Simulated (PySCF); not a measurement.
**How exact exchange moves a shielding**

Molecule: `FC[SiH2]O[SiH2][SiH3]`, CH₉FOSi₃.

Bonds (- single, = double, # triple, : aromatic): F1-C2 1.388 Å, C2-Si3 1.894 Å, Si3-O4 1.656 Å, O4-Si5 1.672 Å, Si5-Si6 2.349 Å. C2 carries H7, H8; Si3 carries H9, H10; Si5 carries H11, H12; Si6 carries H13, H14, H15.

GIAO shieldings (ppm, equivalent atoms averaged) in PySCF 2.14.0 with density-fitted response routines on the PBE0-D3(BJ)/def2-SVP geometry, basis pcSseg-1, gas phase, non-relativistic:

```csv
functional,exact exchange (%),σ(F1),σ(C2),σ(Si5),σ(Si3)
BLYP,0,455.6,92.3,344.4,352.1
BP86,0,459.4,97.8,350.2,356.3
PBE,0,458.1,98.2,351.3,356.8
B3LYP,20,469.5,98.8,358.1,364.8
PBE0,25,474.1,105.7,368.6,373.1
BHandHLYP,50,485.0,107.0,379.1,384.9
HF,100,502.7,120.0,417.2,421.3
```

Q: Fit each shielding as a line in the percentage of exact exchange.

A: σ(F1) = 459.3 + 0.46 x (rms 2.4 ppm); σ(C2) = 96.2 + 0.24 x (rms 2.4 ppm); σ(Si5) = 348.1 + 0.68 x (rms 3.0 ppm); σ(Si3) = 354.5 + 0.66 x (rms 2.2 ppm). The functionals also differ in their semilocal parts, which the line can't hold; Hartree–Fock has no correlation at all.

Q: What does the line predict for mPW1PW91 (25 %), and what does the run give?

A: σ(F1): 470.8 predicted, 473.6 computed; σ(C2): 102.2 predicted, 105.0 computed; σ(Si5): 365.1 predicted, 367.2 computed; σ(Si3): 371.0 predicted, 372.2 computed ppm.

Wall times with 15 atoms in the input: HF/pcSseg-1 NMR shielding, 9.6 s; B3LYP/pcSseg-1 NMR shielding, 15 s; mPW1PW91/pcSseg-1 NMR shielding, 15 s; PBE0/pcSseg-1 NMR shielding, 16 s; BHandHLYP/pcSseg-1 NMR shielding, 16 s; BLYP/pcSseg-1 NMR shielding, 24 s; PBE/pcSseg-1 NMR shielding, 24 s. They ran on one thread (processor not recorded). Each time covers all that its run computed.
